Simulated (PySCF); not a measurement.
These 2 structures share the formula C5H16AlNO. The calculation used PBE0-D3(BJ)/def2-SVP geometry optimisation, gas phase (PySCF 2.14.0). One conformer each; no zero-point energy, no entropy. No frequencies were run at this level. Point groups hold within 0.08 Å.

Question: Rank from lowest to highest electronic energy at this level (kcal/mol).
A. `[CH3:1][CH2:2][Al@H-:3]([NH3+:4])[O:5][CH:6]([CH3:7])[CH3:8]` with C1–C2–Al3–N4 178°, C2–Al3–O5–C6 -100°, Al3–O5–C6–C7 77°
B. `[CH3:1][O:2][CH2:3][AlH2-:4][N+:5]([CH3:6])([CH3:7])[CH3:8]` with C1–O2–C3–Al4 180°, O2–C3–Al4–N5 180°

Answer: A (0.0), B (70.7).

As drawn, the lower has an N–H bond, which the higher lacks.

```tsv
SMILES	E (Eh)	E rel (kcal/mol)	dipole (D)	point group	A, B, C (MHz)
C[CH2][Al@H-]([NH3+])[O]C(C)C	-571.84791	0.0	4.66	C1	1903, 1016, 716.3
CO[CH2][AlH2-][N+](C)(C)C	-571.73519	70.7	5.85	–	3432, 725.7, 695.4
```

Time and hardware: of two timed runs behind this (PBE0-D3(BJ)/def2-SVP geometry optimisation; inputs of 24 atoms), the shorter took 4.9 min of wall time and the longer 11 min, on one thread of Arm Neoverse V2 (where recorded). Some hosts were shared with other jobs, which can slow a run.
